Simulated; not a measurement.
Task: Neutral nobelium, [Rn] 5f14 7s2. Calculated with a radial shooting solver on a logarithmic mesh with Libxc functionals: non-relativistic Kohn-Sham, exchange-only LDA, spin-polarised, spherical densities, point nucleus. Every spin shell is full or empty, so the densities are truly spherical. Functionals are evaluated on that one density, not self-consistently. Rank these exchange functionals by their error against the exact value of the orbitals, and give that value: LDA, PBE, PBEsol, RPBE, AM05, SOGGA, B86b, G96, APBE, TPSS, TASK.

Result: Exact: -511.504 hartree. From best to worst, with 100 (|E| - |E exact|)/|E exact| (equal figures are ties): B86b +0.03, RPBE -0.19, APBE +0.24, PBE -0.28, TPSS -0.44, G96 +0.52, PBEsol -1.58, SOGGA -1.58, TASK -1.63, AM05 -3.20, LDA -3.35.

Timing: the run behind this needed 0.51 s of wall time on one thread (processor not recorded).
